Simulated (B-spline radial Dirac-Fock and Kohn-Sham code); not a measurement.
## Scattering functions of Pa⁷²⁺

System: Pa⁷²⁺, [Ar] 3d1.

The run's input, task.json:

```json
{"items": [{
  "Z": 91,
  "q": 72,
  "cfg": [[1, 0, 2], [2, 0, 2], [2, 1, 6], [3, 0, 2], [3, 1, 6], [3, 2, 1]],
  "A": 231,
  "rrms": 5.6995,
  "do": ["scatter"],
  "s": [0.0, 0.05, 0.1, 0.15, 0.2, 0.25, 0.3, 0.35, 0.4, 0.45, 0.5, 0.6, 0.7, 0.8, 0.9, 1.0, 1.1, 1.2, 1.4, 1.6, 1.8, 2.0, 2.5, 3.0, 3.5, 4.0, 5.0, 6.0],
  "pz": [0, 0.1, 0.14, 0.2, 0.29, 0.41, 0.59, 0.84, 1.2, 1.7, 2.4, 3.5, 4.9, 7.0, 10.0, 14.0, 20.0, 29.0, 41.0, 59.0, 84.0],
  "hv_scatter": [1000, 2000, 10000, 17479.3, 20000, 30000, 100000, 500000]
}]}
```

Command: `python xray_run.py task.json out`

Level of theory: configuration-average Dirac-Fock orbitals; a B-spline atomic structure program. f₀ is the Fourier transform of the spherical electron density, S the Waller-Hartree incoherent function, and s = sin θ/λ. The electron scattering factor follows from the Mott-Bethe formula f_e = 0.023934 Å⁻¹·(Z − f₀)/s².

```
s (Å⁻¹)      f₀       S  f_e (Å)
      0  19.000   0.000        –
   0.05  18.996   0.005  689.341
    0.1  18.983   0.019  172.366
   0.15  18.961   0.042   76.630
    0.2  18.931   0.075   43.123
   0.25  18.892   0.116   27.613
    0.3  18.844   0.167   19.189
   0.35  18.789   0.226   14.109
    0.4  18.725   0.295   10.811
   0.45  18.652   0.371    8.551
    0.5  18.572   0.456    6.934
    0.6  18.389   0.648    4.827
    0.7  18.176   0.870    3.557
    0.8  17.935   1.117    2.732
    0.9  17.668   1.389    2.167
      1  17.376   1.680    1.762
    1.1  17.064   1.989    1.462
    1.2  16.731   2.313    1.234
    1.4  16.018   2.991    0.916
    1.6  15.257   3.692    0.708
    1.8  14.467   4.399    0.565
      2  13.666   5.095    0.463
    2.5  11.726   6.730    0.304
      3  10.015   8.157    0.215
    3.5   8.627   9.367    0.161
      4   7.566  10.381    0.125
      5   6.197  11.945    0.081
      6   5.361  13.104    0.057
```

f₀ starts at the number of electrons, 19, and has fallen to half at s ≈ 3.19 Å⁻¹. The sum of ⟨r²⟩ over the electrons is 0.2362 bohr². For an ion f_e diverges as s goes to zero, because of the net charge.

Values without a named source are computed, but for edge energies of neutral atoms, which are taken from tables.
